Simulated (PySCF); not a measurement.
## At⁺: ionisation energy

At⁺ [Xe] 4f14 5d10 6s2 6p4 (3P) → At²⁺ [Xe] 4f14 5d10 6s2 6p3 (4S), as a difference of total energies. Computed with PySCF 2.14 in x2c-TZVPPall (11s7p6d3f, 83 functions), with the spin-free X2C one-electron Hamiltonian (Gaussian nucleus). Correlated levels: valence and next inner shell: [Kr] 4d10 4f14 frozen. The calculations carry no spin-orbit coupling.

```tsv
method	ionisation energy (eV)
UHF	16.673
MP2 (valence and next inner shell)	17.429
SCS-MP2 (valence and next inner shell)	17.422
CCSD (valence and next inner shell)	17.476
CCSD(T) (valence and next inner shell)	17.515
```

Problem. How much does correlation contribute at CCSD(T) (valence and next inner shell)?

Solution. 17.515 − (16.673) = 0.842 eV, measured against UHF.

Spin-orbit coupling is strong in these open shells (close to jj coupling). The scalar numbers leave it out and a first-order estimate fails, so it can dominate the gap to the real levels.

Errors of the correlated levels include the incompleteness of this basis and the frozen core.

For comparison: 17.88 ± 0.02 eV (semi-empirical (NIST evaluation); NIST Atomic Spectra Database, ionization energies).
